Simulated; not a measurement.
Consider the formal exchange of groups at the Si–O bond: `[SiH3]OB(S)Cl` + `CC(C)=N` → `CC(=N)C[SiH3]` + `OB(S)Cl`.

Gas-phase electronic energies from the program, PBE0-D4/def2-TZVP geometries. CCSD(T)/CBS is the MP2 limit (def2-TZVPP, def2-QZVPP) plus CCSD(T) − MP2 in def2-TZVPP, frozen cores. DFT in def2-TZVPP. Each species was taken in one conformer, which may not be the lowest.

CCSD(T)/CBS gives +21.0 kcal/mol.

(1) Another level gave +22.1 kcal/mol. Which?
A. r2SCAN-D4/def2-TZVPP
B. PBE0/def2-TZVPP
C. SCS-MP2/def2-TZVPP
D. PBE-D4/def2-TZVPP

Largest T1 diagnostic among the species: 0.012.

Answers

(1) C. SCS-MP2/def2-TZVPP 22.1, r2SCAN-D4 20.1, PBE0 18.8, PBE-D4 17.4 kcal/mol.

From PBE to PBE0 (25 % exact exchange), in def2-TZVPP and without D4, ΔE moves by +1.1 kcal/mol. In def2-TZVPP, CCSD(T) changes the Hartree–Fock value by −5.3 kcal/mol (the triples alone add −0.7 kcal/mol) and MP2 changes it by −5.2 kcal/mol.

CCSD(T)/CBS has its own doubt, a few kJ/mol and more with outer-core shells, so smaller differences from it don't rank the levels.

Wall times of runs on species here (6 to 14 atoms): PBE-D4/def2-TZVPP single point (4 runs), 2 to 7 s each; CCSD(T)/def2-TZVPP single point (4 runs), 38 s to 5.3 min each. They ran on 2 to 4 threads of Arm Neoverse V1 or Intel Xeon at 2.5 GHz (where recorded). Some hosts were shared, and the program was a development build.
